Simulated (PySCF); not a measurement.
CH₄OTe, singlet, at a GFN2-xTB geometry (all electrons, no relativity); PySCF with CASSCF(8,9)/STO-3G.

Starting point, a job that works:

Here is a job for PySCF.
```python
from pyscf import gto, scf, mcscf
import numpy

mol = gto.M(
    atom='''
Te    0.17046173   -0.08803363    0.32544787
C    -0.04528489    1.67357306   -0.90134666
H    -1.07097977    2.02173367   -0.89697741
H     0.26022256    1.43923640   -1.91239212
H     0.60049512    2.43744757   -0.49027889
O    -0.82723503   -1.26206008   -0.93472456
H    -1.76415840   -1.26562657   -0.73776463
''',
    basis='sto-3g',
    verbose=4,
)

mf = scf.RHF(mol)
mf.kernel()
mc = mcscf.CASSCF(mf, 9, 8)
mc.fix_spin_(ss=0.0)
mc.kernel()
occ = numpy.linalg.eigvalsh(mc.fcisolver.make_rdm1(mc.ci, mc.ncas, mc.nelecas))[::-1]
ss = mc.fcisolver.spin_square(mc.ci, mc.ncas, mc.nelecas)[0]
print('natural occupations', occ.round(4), ' <S^2>', round(ss, 4))
```

It converges to -6660.74809 Eh.

Edit:
```diff
 mf.kernel()
-mc = mcscf.CASSCF(mf, 9, 8)
+mc = mcscf.CASSCF(mf, 8, 9)
 mc.fix_spin_(ss=0.0)
```

Q: What does the program do after this edit?

A: The numbers of orbitals and electrons are swapped; PySCF takes orbitals first. The run stops with an error: `AssertionError`.

Edit:
```diff
 mf.kernel()
-mc = mcscf.CASSCF(mf, 9, 8)
+mc = mcscf.CASSCF(mf, 9, 9)
 mc.fix_spin_(ss=0.0)
```

Q: What does the program do after this edit?

A: The active electrons leave an odd number for the core. The run stops with an error: `AssertionError`.

Edit:
```diff
 mc.fix_spin_(ss=0.0)
+mc.max_cycle_macro = 1
 mc.kernel()
```

Q: What happens when this is run?

A: max_cycle_macro is too small. The run doesn't converge: `1-step CASSCF not converged,   1 macro ( 21 JK   4 micro) steps`.
